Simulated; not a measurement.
Species: Md10+. Configuration: [Xe] 4f14 5d10 5f7 6s1 6p5 (not the ground configuration).

Calculated with a radial shooting solver on a logarithmic mesh with Libxc functionals: scalar-relativistic Kohn-Sham, PBE, spin-polarised, spherical densities, finite nucleus; open shells are filled with parallel spins first (spin-orbit coupling, left out, can overturn this in heavy ions); Fermi nuclear charge, rms radius 5.89 fm (estimated from 0.836 A^(1/3) + 0.57 fm).

Energy parts (eV):
total: -968161.44
kinetic: 1189719.40
electron-nucleus: -2482001.57
Hartree: 339197.47
exchange-correlation: -15076.74

Orbitals (lengths in bohr, moments of r in powers of bohr):
orbital  occ.  eigenvalue (eV)       <r^4>
1s up       1        -146390.0   1.171e-07
1s down     1        -146389.8   1.171e-07
2s up       1        -28550.96  0.00001525
2s down     1        -28550.80  0.00001525
2p up       3        -22878.49  0.00001547
2p down     3        -22878.31  0.00001547
3s up       1        -7551.843   0.0005362
3s down     1        -7550.320   0.0005361
3p up       3        -6009.859   0.0006937
3p down     3        -6008.230   0.0006935
3d up       5        -4859.803   0.0005440
3d down     5        -4858.489   0.0005438
4s up       1        -2155.110     0.01033
4s down     1        -2154.063     0.01033
4p up       3        -1653.059     0.01515
4p down     3        -1652.151     0.01513
4d up       5        -1214.793     0.01856
4d down     5        -1213.765     0.01850
4f up       7        -775.0110     0.01855
4f down     7        -773.4756     0.01846
5s up       1        -634.3649      0.1636
5s down     1        -629.8263      0.1617
5p up       3        -471.8337      0.2731
5p down     3        -466.2154      0.2695
5d up       5        -318.7425      0.4800
5d down     5        -312.2699      0.4745
5f up       7        -173.8450       1.258
5f down     0        -166.8380       1.295
6s up       1        -220.4374       2.563
6s down     0        -213.6630       2.658
6p up       3        -171.9387       4.701
6p down     2        -166.3878       4.983

The highest occupied level is 6p down at -166.39 eV. The configuration is held as typed, so some empty levels lie below it. Summed over all electrons, <r^2> = 29.70 bohr^2, which gives a Langevin (diamagnetic) susceptibility term of -23.5 x 10^-6 cm^3/mol. Spin moment in Bohr magnetons: 9. The electron density at the nucleus is 1.496e+07 e/bohr^3 (large components only).

Run time: the run behind this took 0.33 s on one thread (processor not recorded).
